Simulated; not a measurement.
Someone proposes this structure and relaxes it. Cl3K3, start arrangement: trigonal prism, atoms in the order K-Cl-K-Cl-K-Cl.

```xyz
6

K      1.7173     0.0000     1.4872
Cl     1.7173     0.0000    -1.4872
K     -0.8586     1.4872     1.4872
Cl    -0.8586     1.4872    -1.4872
K     -0.8586    -1.4872     1.4872
Cl    -0.8586    -1.4872    -1.4872
```
Charge 0, spin multiplicity 1.

Problem. What does the optimisation end at, by PBE-D3(BJ)/def2-TZVP, restricted?

Solution. After 48 energy evaluations the energy has fallen by 191.1 kcal/mol and the atoms rearrange to a network that is planar, 7 bonds (2 Cl with 2 neighbours, 1 Cl with 3 neighbours, 2 K with 2 neighbours, 1 K with 3 neighbours). Against the start: No longer counted as bonds: K1–K3 (2.97 → 5.81 Å), K1–K5 (2.97 → 4.10 Å), K3–K5 (2.97 → 4.10 Å). Newly counted as bonds: K1–Cl6 (4.21 → 2.84 Å), Cl2–K3 (4.21 → 2.93 Å), Cl2–K5 (4.21 → 3.23 Å), Cl4–K5 (4.21 → 2.96 Å). The end point (C2v): very flat minimum (lowest mode 14 cm⁻¹; its symmetry is not resolved).

Final geometry:
```xyz
6

K      2.5163    -1.8856     0.6622
Cl     1.2403     0.7347     0.9203
K     -0.5263     3.0643     0.8107
Cl    -2.6098     1.8887    -0.7124
K     -1.1051    -0.6546    -0.8189
Cl     0.4848    -3.1475    -0.8619
```

Bonds are judged by distance (1.2 times the sum of covalent radii, 1.32 for bridging hydrogen, 1.5 where pieces are held stiffly; atoms across a flat four-ring of two O, N, S or halogen bridges, and doubly bridged s-block atoms, are not joined).
